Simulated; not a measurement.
Exchange energies: the exact (Fock) value of the Kohn-Sham orbitals and density-functional approximations, as 100 (|E| - |E exact|)/|E exact|, negative where the magnitude is too small. Species: Ag+ [Kr] 4d10; H 1s1; Sn3+ [Kr] 4d10 5s1. Method: non-relativistic Kohn-Sham, r2SCAN, spin-polarised, spherical densities, point nucleus; meta-GGA in the generalised Kohn-Sham scheme; computed with a radial shooting solver on a logarithmic mesh with Libxc functionals. Every spin shell is full or empty, so the densities are truly spherical. Functionals are evaluated on that one density, not self-consistently.

functional            Ag+          H      Sn3+
exact (hartree)  -143.837  -0.310339  -158.092
LDA                 -4.98     -14.12     -4.90
B88                 +0.02      -0.66     -0.01
PBEsol              -2.32      -6.16     -2.30
revPBE              -0.28      -0.39     -0.32
AM05                -4.62     -10.91     -4.56
SOGGA               -2.33      -6.38     -2.32
B86b                0.00      -0.91     -0.04
APBE                +0.32      -0.31     +0.27
TPSS                -0.26      +0.12     -0.31
revTPSS             -0.90      +0.10     -0.94
MS2                 -0.56      +0.16     -0.61

Run times: 3 timed runs behind this needed 0.05 to 0.21 s of wall time each, on one thread (processor not recorded).
